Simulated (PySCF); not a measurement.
# Telling isomers of C₃H₁₃NO₂Si₃ apart by NMR

Computational details: shielding tensors at PBE0/pcSseg-1 (GIAO), structure optimised with GFN2-xTB, in PySCF 2.14 (non-relativistic Hamiltonian, rapidly exchanging positions averaged, one conformer, isolated molecule).

References, each an isolated molecule treated in the same way: ¹H (σref 31.72) and ¹³C (σref 186.93) against TMS. Where no couplings were computed, multiplicities follow the n + 1 count of equivalent neighbours, and m marks all less simple cases (inequivalent or close neighbours, rings, F or P nearby). Shifts are as computed. Against solution values, carbons near 30 ppm lie about +3 ppm off and those near 130 ppm about +5 ppm. Of 1211 compounds with measured shifts, 218 miss one by over three times the rms of a fit or turn the order of signals round; such compounds aren't used in these exercises.

(1) Tabulate the signals of `COCC(=O)[SiH2]N([SiH3])[SiH3]`, `CCOC(=O)[SiH2]N([SiH3])[SiH3]` and their relative energies.

(2) What is the quickest way to tell COCC(=O)[SiH2]N([SiH3])[SiH3] from CCOC(=O)[SiH2]N([SiH3])[SiH3]?

## Answers

(1) 
```json
{"SMILES": "COCC(=O)[SiH2]N([SiH3])[SiH3]", "carbon types": "1×C 1×CH2 1×CH3", "δC": "262.4, 87.9, 62.8", "δH": "5.20 (s, 2H), 4.81 (s, 6H), 4.03 (s, 2H), 3.56 (s, 3H)", "E rel. (kcal/mol)": "28.0"}
{"SMILES": "CCOC(=O)[SiH2]N([SiH3])[SiH3]", "carbon types": "1×C 1×CH2 1×CH3", "δC": "192.2, 62.4, 16.2", "δH": "4.93 (s, 2H), 4.84 (s, 6H), 4.48 (q, 2H), 1.42 (t, 3H)", "E rel. (kcal/mol)": "0.0"}
```

Energies are electronic energies at PBE0/pcSseg-1 on these geometries, without zero-point or thermal terms, each for the one conformer computed, which needn't be the lowest.

(2) Both give the same number of carbon signals, with the same numbers of each carbon type, so the positions decide. The first has a carbonyl carbon (C) at 262.4 ppm, the second a carbonyl carbon (C) at 192.2 ppm.

Of two timed runs behind this (PBE0/pcSseg-1 NMR shielding; inputs of 22 atoms), the shorter took 92 s of wall time and the longer 2.4 min, on one thread of Arm Neoverse N1 or Intel Xeon at 2.5 GHz. The hosts were shared with other jobs.
